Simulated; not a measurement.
Question: All-electron atom: Rg10+ in [Hg] 5f14 6p5 6d2 (not the ground configuration). Calculated with a radial shooting solver on a logarithmic mesh with Libxc functionals: scalar-relativistic Kohn-Sham, r2SCAN, spin-polarised, spherical densities, finite nucleus; open shells are filled with parallel spins first (spin-orbit coupling, left out, can overturn this in heavy ions); meta-GGA in the generalised Kohn-Sham scheme; Fermi nuclear charge, rms radius 6.05 fm (estimated from 0.836 A^(1/3) + 0.57 fm). Some entries of the table are withheld. Estimate them.

| orbital | occ. | eigenvalue (eV) | r(max) (bohr) |
|---|---|---|---|
| 1s up | 1 | -187825.5 | 0.005400 |
| 1s down | 1 | -187825.3 | 0.005400 |
| 2s up | 1 | -38228.46 | 0.03491 |
| 2s down | 1 | -38228.23 | 0.03491 |
| 2p up | 3 | -28947.68 | 0.03223 |
| 2p down | 3 | -28947.42 | 0.03223 |
| 3s up | 1 | -10346.93 | 0.1009 |
| 3s down | 1 | -10346.85 | 0.1009 |
| 3p up | 3 | -7862.270 | 0.1092 |
| 3p down | 3 | -7862.183 | 0.1092 |
| 3d up | 5 | -6319.659 | 0.09053 |
| 3d down | 5 | -6319.488 | 0.09053 |
| 4s up | 1 | -3054.259 | 0.2238 |
| 4s down | 1 | -3054.026 | 0.2238 |
| 4p up | 3 | -2248.510 | 0.2496 |
| 4p down | 3 | -2248.335 | 0.2496 |
| 4d up | 5 | -1658.807 | 0.2524 |
| 4d down | 5 | -1658.581 | 0.2524 |
| 4f up | 7 | -1107.874 | 0.2133 |
| 4f down | 7 | -1107.638 | 0.2133 |
| 5s up | 1 | -894.7705 | 0.4477 |
| 5s down | 1 | -894.0731 | 0.4477 |
| 5p up | 3 | -629.2661 | 0.5109 |
| 5p down | 3 | -628.7415 | 0.5111 |
| 5d up | 5 | -414.9740 | 0.5617 |
| 5d down | 5 | -414.4774 | 0.5620 |
| 6s up | 1 | (1) | 0.8886 |
| 6s down | 1 | (2) | 0.8848 |
| 5f up | 7 | -217.3208 | 0.6227 |
| 5f down | 7 | -216.3777 | 0.6222 |
| 6p up | 3 | -204.1272 | 1.061 |
| 6p down | 2 | -200.2020 | 1.055 |
| 6d up | 2 | -141.2790 | 1.279 |
| 6d down | 0 | -136.8865 | 1.275 |

Answer: 
(1) 6s up eigenvalue (eV): -279.0249
(2) 6s down eigenvalue (eV): -276.5985

Time and hardware: the calculation behind this took 0.39 s (wall time) on one thread (processor not recorded).
